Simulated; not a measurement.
Reactions of H$_{4}$SSiTeZn, SMILES `[ZnH][S][SiH2][TeH]`.

Gas-phase electronic energies from the program, PBE0-D4/def2-TZVP geometries. CCSD(T)/CBS is the MP2 limit (def2-TZVPP, def2-QZVPP) plus CCSD(T) − MP2 in def2-TZVPP, frozen cores. This one scheme is used for every species, atoms too. For atomizations the MP2-based limit and the directly extrapolated one differ by several kJ/mol either way, and by 10 to 25 for some Ge, Se and Sn compounds, so smaller differences from it don't rank the levels. No spin–orbit coupling; open shells (•) take unrestricted orbitals. Spin–orbit coupling would lower the free atoms: a little for S, Si; strongly for Te. Elements past krypton have def2 core potentials. Bonds to Ga, Te, Zn are less sure, by a few kJ/mol each and by 10 to 20 or more in all where they break to atoms, as the def2 sets lack core-valence functions. Scalar relativity is left out up to krypton. Each species was taken in one conformer, which may not be the lowest. Close contacts that the SMILES don't draw, and that count in the energies: Te···Zn 3.02 Å in `[ZnH][S][SiH2][TeH]`.

```csv
reaction,HF/CBS(def2) (kcal/mol)
`[ZnH][S][SiH2][TeH]` + CH₃OH → `C[O][ZnH]` + `S[SiH2][TeH]`,18.7
`[ZnH][S][SiH2][TeH]` + CH₃SH → `C[S][ZnH]` + `S[SiH2][TeH]`,7.8
`[ZnH][S][SiH2][TeH]` + `OC(F)F` → `FC(F)[O][ZnH]` + `S[SiH2][TeH]`,8.7
`[ZnH][S][SiH2][TeH]` → 4 H• + S• + Si• + Te• + Zn (atom),333.3
`[ZnH][S][SiH2][TeH]` + `B[SiH2]C` → `C[SiH2][SiH2][TeH]` + `B[S][ZnH]`,-8.0
`[ZnH][S][SiH2][TeH]` + `O[CH2][GaH2]` → `OC[SiH2][TeH]` + `[ZnH][S][GaH2]`,-13.1
`[ZnH][S][SiH2][TeH]` + `NC[SiH3]` → `N[CH]([SiH3])[ZnH]` + `S[SiH2][TeH]`,41.2
`[ZnH][S][SiH2][TeH]` + `[NH2][AlH][GaH2]` → `[NH2][AlH][SiH2][TeH]` + `[ZnH][S][GaH2]`,-7.3
`[ZnH][S][SiH2][TeH]` + `CNC=O` → `C[N]([ZnH])C=O` + `S[SiH2][TeH]`,23.6
```

Problem. Give the CCSD(T)/CBS values in the same order. (Estimate.)

Solution. Computed: 22.6, 11.6, 13.9, 478.9, -8.8, -8.6, 39.1, -4.8, 24.7 kcal/mol.

Largest T1 diagnostic: 0.017, for Zn (atom).

Wall times of runs on species here (6 to 12 atoms): PBE0-D4/def2-TZVPP single point (20 runs), 0.35 to 4.7 s each; MP2/def2-QZVPP single point (10 runs), 7.5 to 30 s each; PBE0-D4/def2-TZVP relaxation (20 runs), 2.7 to 64 s each; CCSD(T)/def2-TZVPP single point (12 runs), 1.4 s to 3.1 min each; CCSD(T)/def2-QZVPP single point (2 runs), 14 to 87 s each; PBE0-D4/def2-TZVP vibrational analysis (17 runs), 7.5 s to 3.7 min each. They ran on 2 to 4 threads of various AMD EPYC, Arm Neoverse and Intel Xeon processors (where recorded). Some hosts were shared with other jobs. The program was a development build.
